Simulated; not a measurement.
Values are calculated unless marked as measured or tabulated.
Species: C+. Configuration: [He] 2s2 2p(up 0.5, down 0.5) (fractional occupations, a model configuration). Code: a radial shooting solver on a logarithmic mesh with Libxc functionals. Model: non-relativistic Kohn-Sham, r2SCAN, spin-polarised, spherical densities, point nucleus; meta-GGA in the generalised Kohn-Sham scheme.

Radial electron density D(r) = 4 pi r^2 rho(r):

```
   r/bohr * D(r) (the largest magnitude, 6.27, reaches the edge; | marks zero)
  0.02607 |      *
  0.03209 |         *
   0.0392 |             *
  0.04826 |                  *
  0.05942 |                        *
  0.07316 |                               *
  0.08936 |                                      *
     0.11 |                                             *
   0.1355 |                                                   *
   0.1668 |                                                      *
   0.2053 |                                                    *
   0.2508 |                                              *
   0.3088 |                                    *
   0.3802 |                         *
   0.4681 |                *
   0.5717 |           *
   0.7039 |            *
   0.8667 |               *
    1.067 |                 *
    1.314 |                 *
    1.605 |             *
    1.976 |        *
    2.432 |   *
    2.995 | *
    3.658 *
    4.504 *
    5.545 *
```

D(r) has 2 maxima, at r = 0.172, 1.16 bohr, and minima at 0.629 bohr, inside which lie 2.11 electrons.

Run time: the run behind this took 0.1 s of wall time on one thread (processor not recorded).
